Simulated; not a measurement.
Species: the nobelium ion No54+. Configuration: [Kr] 4d10 4f2. All-electron calculation, scalar-relativistic Kohn-Sham, LB94 model potential, spin-polarised, spherical densities, finite nucleus; open shells are filled with parallel spins first (spin-orbit coupling, left out, can overturn this in heavy ions); Fermi nuclear charge, rms radius 5.9 fm (estimated from 0.836 A^(1/3) + 0.57 fm). Program: a radial shooting solver on a logarithmic mesh with Libxc functionals.

Unscreened Slater integrals over Kohn-Sham orbitals (cm^-1). They are taken over the spin-up orbitals.

\begin{tabular}{lr}
integral & value \\ \hline
F0(4f,4f) & 777620 \\
F2(4f,4f) & 419020 \\
F4(4f,4f) & 275340 \\
F6(4f,4f) & 202090 \\
F0(4f,4d) & 732950 \\
F2(4f,4d) & 363320 \\
F4(4f,4d) & 235300 \\
G1(4f,4d) & 359840 \\
G3(4f,4d) & 252250 \\
G5(4f,4d) & 186560 \\
F0(4f,4p) & 733930 \\
F2(4f,4p) & 368550 \\
G2(4f,4p) & 284710 \\
G4(4f,4p) & 211040 \\
F0(4f,4s) & 764620 \\
G3(4f,4s) & 271670 \\
F0(4d,4d) & 708590 \\
F2(4d,4d) & 359970 \\
F4(4d,4d) & 245100 \\
F0(4d,4p) & 708580 \\
F2(4d,4p) & 361660 \\
G1(4d,4p) & 450490 \\
G3(4d,4p) & 288310 \\
F0(4d,4s) & 733350 \\
G2(4d,4s) & 363500 \\
F0(4p,4p) & 710690 \\
F2(4p,4p) & 368630 \\
F0(4p,4s) & 734970 \\
G1(4p,4s) & 485650 \\
F0(4s,4s) & 763390 \\
\end{tabular}

Derived for the open shells (J is the average intra-shell exchange parameter used in DFT+U). 4f: F4/F2 = 0.657, F6/F2 = 0.482, J = (286 F2 + 195 F4 + 250 F6)/6435 = 34820 cm^-1.

Time and hardware: the calculation behind this took 0.22 s of wall time on one thread (processor not recorded).
